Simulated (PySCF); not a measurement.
**(Et2Ga-mu-NH2)2: computed shieldings and shifts**

(Et2Ga-mu-NH2)2, C8H24Ga2N2, point group C1.

Bonds: Ga1-C2, Ga1-C4, Ga1-N6, Ga1-N12, C2-C3, C4-C5, N6-Ga7, Ga7-C8, Ga7-C10, Ga7-N12, C8-C9, C10-C11. C2 carries H13, H14; C3 carries H15, H16, H17; C4 carries H18, H19; C5 carries H20, H21, H22; N6 carries H23, H24; C8 carries H25, H26; C9 carries H27, H28, H29; C10 carries H30, H31; C11 carries H32, H33, H34; N12 carries H35, H36.

GIAO calculations in PySCF 2.14 on the PBE0-D3(BJ)/def2-SVP structure: isolated species, non-relativistic, equivalent atoms averaged; basis pcSseg-1 (pcSseg-2 on Ga).

(1) Give the isotropic shieldings (ppm) with B3LYP, PBE, PBE0.

(2) And the chemical shifts, against references computed in the same way?

(3) Which part of the shielding of Ga1/Ga7 depends on the functional?

Results:

(1) 
```tsv
atoms	environment	B3LYP	PBE	PBE0
Ga1/Ga7	Ga bonded to 2 C, 2 N	1366	1320	1395
N6/N12	nitrogen bonded to 2 Ga, 2 H	238.4	236.4	244.1
C3/C5/C9/C11	carbon bonded to C, 3 H	166.4	167.5	172.4
C2/C4/C8/C10	carbon bonded to C, Ga, 2 H	174.7	174.3	181.6
H15/H16/H17/H20/H21/H22/H27/H28/H29/H32/H33/H34	hydrogen on a carbon bonded to C	30.21	30.00	30.13
H23/H24/H35/H36	hydrogen on a nitrogen bonded to 2 Ga	30.89	30.63	30.77
H13/H14/H18/H19/H25/H26/H30/H31	hydrogen on a carbon bonded to C, Ga	31.10	30.79	31.02
HOMO–LUMO gap (eV)	–	6.62	5.09	7.09
```

(2) 
| atoms | nucleus, reference | B3LYP | PBE | PBE0 |
| --- | --- | --- | --- | --- |
| Ga1/Ga7 | 71Ga, [Ga(H2O)6]3+ | 433 | 428 | 422 |
| N6/N12 | 15N, NH3 | 25.2 | 28.6 | 21.6 |
| C3/C5/C9/C11 | 13C, TMS | 12.8 | 12.6 | 12.0 |
| C2/C4/C8/C10 | 13C, TMS | 4.6 | 5.7 | 2.8 |
| H15/H16/H17/H20/H21/H22/H27/H28/H29/H32/H33/H34 | 1H, TMS | 1.17 | 1.19 | 1.14 |
| H23/H24/H35/H36 | 1H, TMS | 0.50 | 0.57 | 0.49 |
| H13/H14/H18/H19/H25/H26/H30/H31 | 1H, TMS | 0.28 | 0.41 | 0.24 |

(3) Diamagnetic: B3LYP 2648, PBE 2648, PBE0 2648 ppm; paramagnetic: B3LYP -1282, PBE -1329, PBE0 -1253 ppm. The diamagnetic part, set mainly by inner electrons, hardly moves; the paramagnetic part goes with low-lying magnetically allowed excitations and carries the spread.

Relativistic effects, spin–orbit coupling among them, are left out; they matter for Ga and for the light atoms bonded to it. Experimental scales use liquid or dissolved standards, which lie at an offset from isolated NH3 (liquid NH3: subtract about 20 ppm).

Wall-clock times with 36 atoms in the input: B3LYP/pcSseg-1 Ga:pcSseg-2 NMR shielding, 1.9 min; PBE/pcSseg-1 Ga:pcSseg-2 NMR shielding, 1.9 min; PBE0/pcSseg-1 Ga:pcSseg-2 NMR shielding, 2.1 min. They ran on 2 threads of Intel Xeon 6975P-C. Each time covers all that its run computed. The hosts were shared with other jobs.
